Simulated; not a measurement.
Consider the ligand exchange at the Si–O bond: `[SiH3]O[CH2][ZnH]` + `N[SiH2]O[SiH3]` → `[SiH3]N[SiH2]O[SiH3]` + `O[CH2][ZnH]`.

Program: an electronic-structure code. Geometries: PBE0-D4/def2-TZVP. ΔE: electronic, gas phase. CCSD(T)/CBS is the MP2 limit (def2-TZVPP, def2-QZVPP) plus CCSD(T) − MP2 in def2-TZVPP, frozen cores. DFT in def2-TZVPP. Scalar relativity is left out up to krypton. One conformer a species, not always the lowest.

(1) Is it downhill or uphill in electronic energy at CCSD(T)/CBS, and by how much? (Estimate.)

(2) What do these levels give: PBE-D4, PBE0-D4, PBE0, SCS-MP2/def2-TZVPP, SCS-MP2/def2-QZVPP, HF/CBS(def2)? (Estimate.)

Largest T1 diagnostic among the species: 0.014.

Answers

(1) The program gave: Uphill: ΔE = +40.2 kJ/mol.

(2) The calculation gave: PBE-D4 33.1, PBE0-D4 35.4, PBE0 39.2, SCS-MP2/def2-TZVPP 44.7, SCS-MP2/def2-QZVPP 44.1, HF/CBS(def2) 54.3 kJ/mol.

In def2-TZVPP, CCSD(T) changes the Hartree–Fock value by −12.1 kJ/mol (the triples alone add −1.7 kJ/mol) and MP2 by −10.6 kJ/mol. The D4 term adds −6.3 kJ/mol with B3LYP and −3.8 kJ/mol with PBE0; it sums over pairs of atoms, weighted by their polarisabilities, and B3LYP, whose exchange is more repulsive, gets the larger term.

B3LYP here is the variant with VWN-RPA as its local correlation; programs differ in this.

Wall-clock times of runs on species here (7 to 14 atoms): PBE-D4/def2-TZVPP single point (4 runs), 1.7 to 6 s each on 2 to 4 threads, plus one NVIDIA H100 GPU for one of the runs; PBE0-D4/def2-TZVP vibrational analysis (3 runs), 83 s to 2.2 min each on 2 to 4 threads. They ran on various AMD EPYC and Arm Neoverse processors (where recorded). Some hosts and some GPUs were shared, and the program was a development build.
